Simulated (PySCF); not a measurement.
Numbering as in the mapped SMILES `[CH3:1][C:2](=[O:3])[C:4](=[O:5])[CH2:6][O:7][SiH3:8]`. Hydrogens are named by the atom that carries them.

[PySCF: geometry: GFN2-xTB; PBE0/pcSseg-1 with gauge-including orbitals; non-relativistic Hamiltonian; in vacuum; rapidly exchanging positions averaged; a single conformation]

Predict the 2D correlation tables (HSQC, COSY, HMBC).

## Answers



HSQC (one-bond C–H):
```tsv
δH	δC
5.02 (H(C6))	72.1 (C6)
2.47 (H(C1))	27.9 (C1)
```

HMBC (two and three bonds, from the bond graph):
```tsv
δH	δC
5.02 (H(C6))	204.3 (C2), 199.8 (C4)
4.95 (H(Si8))	72.1 (C6)
2.47 (H(C1))	204.3 (C2), 199.8 (C4)
```

No COSY cross peaks are expected.

Shifts are taken against calculated references (same method and geometry level): ¹H and ¹³C vs TMS.

Shifts are as computed. Against solution values, carbons near 30 ppm lie about +3 ppm off and those near 130 ppm about +5 ppm. Of 1309 compounds with measured shifts, 239 miss one by over three times the rms of a fit or turn the order of signals round; such compounds aren't used in these exercises.

The PBE0/pcSseg-1 NMR shielding run behind this (16 atoms in its input) took 57 s (wall time) on one thread of Arm Neoverse N1, with a peak memory of 0.82 GiB. The host was shared with other jobs, which can slow a run.
